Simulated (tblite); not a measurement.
C4H7F2O2Si (doublet state).
Z-matrix (Å and degrees, GFN2-xTB geometry), rows numbered from 1:
```
C 
C   1  1.5234
O   2  1.4048  1  109.41
Si  3  1.6437  2  111.99  1   -95.42
O   4  1.6614  3   95.24  2   -14.44
C   5  1.3917  4  111.44  3    -5.41
C   6  1.5245  2  114.72  1   -31.90
F   7  1.3570  6  110.87  2   -51.01
F   7  1.3504  6  110.20  2  -167.87
H   1  1.0858  2  111.11  3  -172.02
H   1  1.0874  2  108.38  3   -52.50
H   1  1.0881  2  110.19  3    65.90
H   2  1.0947  1  110.04  3   118.35
H   4  1.4560  3  113.89  2    96.25
H   6  1.0998  2  109.24  1  -152.49
H   7  1.0988  6  113.23  2    71.40
```

Calculated harmonic vibrations of the isolated species, GFN2-xTB (tblite), most abundant isotopes, no scaling. The method is semi-empirical: single wavenumbers can be off by several per cent or more. Modes of hydrogen on silicon can be 10 to 20 % off. One conformer, not necessarily the lowest. Open shells enter through the occupations alone, without spin polarisation, and single modes of such species can be off by tens of per cent.

Harmonic wavenumbers (cm⁻¹): 73.2, 83.1, 147.3, 152.8, 259.8, 278.8, 309.7, 378.6, 436.2, 481.2, 496.6, 516.6, 546.8, 646.6, 719.9, 779.3, 812.4, 877.8, 967.8, 1015.5, 1033.5, 1067.2, 1107.1, 1109.9, 1124.4, 1139.6, 1226.8, 1251.1, 1257.2, 1278.3, 1311.0, 1333.7, 1399.2, 1478.3, 1493.8, 2279.2, 2888.9, 2923.7, 2943.9, 3027.8, 3043.9, 3055.8.

A = 2466, B = 1062, C = 818.0 MHz; mass 153.018 u (most abundant isotopes); point group C1, symmetry number 1; spin multiplicity 2.

Question: What is the zero-point energy?

Answer: Half the sum of the wavenumbers: 24377 cm⁻¹ = 69.70 kcal/mol.

Question: What is S at 500 K and 1 bar for an ideal gas of classical rigid rotors and harmonic oscillators?

Answer: Translation 43.58, rotation 30.94, vibration 42.83, spin (R ln 2) 1.38: S = 118.7 cal/(mol K).

Question: And Cp and H(500 K) − H(0)?

Answer: Cp = 52.24 cal/(mol K), of which vibrations give 44.29 (their classical limit is 42 R = 83.5); H(500 K) − H(0) = 15.40 kcal/mol without the zero-point energy, 11.42 from vibrations.

Question: Which modes carry the vibrational entropy at 500 K?

Answer: 73.2 cm⁻¹: 5.09; 83.1 cm⁻¹: 4.84; 147.3 cm⁻¹: 3.71; 152.8 cm⁻¹: 3.64; 259.8 cm⁻¹: 2.61; 278.8 cm⁻¹: 2.48 cal/(mol K); the other 36 give 20.47 together.

Question: What must be added to the electronic energy to get the Gibbs energy at 500 K and 1 bar?

Answer: ZPE + [H(500 K) − H(0)] − T·S = 69.70 + 15.40 − 59.36 = 25.74 kcal/mol.

Hindered rotation and anharmonicity are outside this model. Other conformers, if any are populated, would add a mixing term that is left out. The structure is chiral; the term R ln 2 for an equal mix with its mirror image is left out.

Timing: the GFN2-xTB harmonic vibrations run behind this (16 atoms in its input) took 0.62 s of wall time on one thread of AMD EPYC 7R43. The host was shared, so the time is rough.
